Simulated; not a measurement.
The gradient vanishes at this geometry of H3Si2 (point group C1).

```xyz
5

Si     1.4481    -0.9535    -0.0944
Si    -0.5885     0.0617    -0.2159
H      2.0393     0.3316     0.5031
H     -1.1303     1.0863     0.7423
H     -1.7685    -0.5261    -0.9351
```
Charge 0, spin multiplicity 2.

Task: Minimum or saddle, according to PBE-D3(BJ)/def2-TZVP, unrestricted?

Result: Minimum. Harmonic wavenumbers (cm⁻¹): 228, 350, 400, 457, 634, 923, 1978, 2112, 2143. The finite-difference Hessian keeps the D3 coordination weights fixed. At this point <S²> = 0.77.
